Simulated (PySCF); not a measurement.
Isomers of C5H8N2, mass 96.069 u with the commonest isotopes. Level of theory: PBE0-D3(BJ)/def2-SVP geometry optimisation, gas phase in PySCF. One conformer each, none proved a minimum here; rigid rotors.

Task: Order these by rotational constant C, largest first.
A. `[CH3:1][CH2:2][n:3]1[cH:4][cH:5][cH:6][n:7]1` with C1–C2–N3–C4 107° (1-ethylpyrazole)
B. `CN(C)/C=C/C#N` (3-dimethylaminoacrylonitrile)
C. `Cc1cn(C)cn1` (1,4-dimethylimidazole)

Result: A (1755 MHz), C (1616 MHz), B (1079 MHz).

Task: Order these by rotational constant A, largest first.
A. 1,4-dimethylimidazole (`Cc1cn(C)cn1`)
B. `[CH3:1][CH2:2][n:3]1[cH:4][cH:5][cH:6][n:7]1` with C1–C2–N3–C4 107° (1-ethylpyrazole)
C. 3-dimethylaminoacrylonitrile (`CN(C)/C=C/C#N`)

Result: C (7865 MHz), A (7254 MHz), B (6814 MHz).

Task: Order these by out-of-plane moment Σ m c² = (Ia + Ib − Ic)/2, largest first.
A. 1,4-dimethylimidazole, `CC1=CN(C)C=N1`
B. `[CH3:1][CH2:2][n:3]1[cH:4][cH:5][cH:6][n:7]1` with C1–C2–N3–C4 107°
C. `CN(C)/C=C/C#N` (3-dimethylaminoacrylonitrile)

Result: B (16.66 u·Å²), C (3.50 u·Å²), A (3.19 u·Å²).

```json
{"SMILES": "CN(C)/C=C/C#N", "point group": "–", "Ia (u·Å²)": "64.26", "Ib (u·Å²)": "411.19", "Ic (u·Å²)": "468.44", "κ": "-0.96", "μa (D)": "7.15", "μb (D)": "0.46", "μc (D)": "0.10"}
{"SMILES": "CCn1cccn1", "point group": "C1", "Ia (u·Å²)": "74.17", "Ib (u·Å²)": "247.09", "Ic (u·Å²)": "287.94", "κ": "-0.89", "μa (D)": "1.16", "μb (D)": "1.97", "μc (D)": "0.09"}
{"SMILES": "Cc1cn(C)cn1", "point group": "Cs", "Ia (u·Å²)": "69.67", "Ib (u·Å²)": "249.52", "Ic (u·Å²)": "312.80", "κ": "-0.85", "μa (D)": "3.08", "μb (D)": "2.05", "μc (D)": "0.00"}
```

Timing: 3 timed runs behind this (PBE0-D3(BJ)/def2-SVP geometry optimisation; inputs of 15 atoms) took 31 s to 4.3 min of wall time each, on one thread of Arm Neoverse V2 (where recorded). Some hosts were shared, so the times are rough.
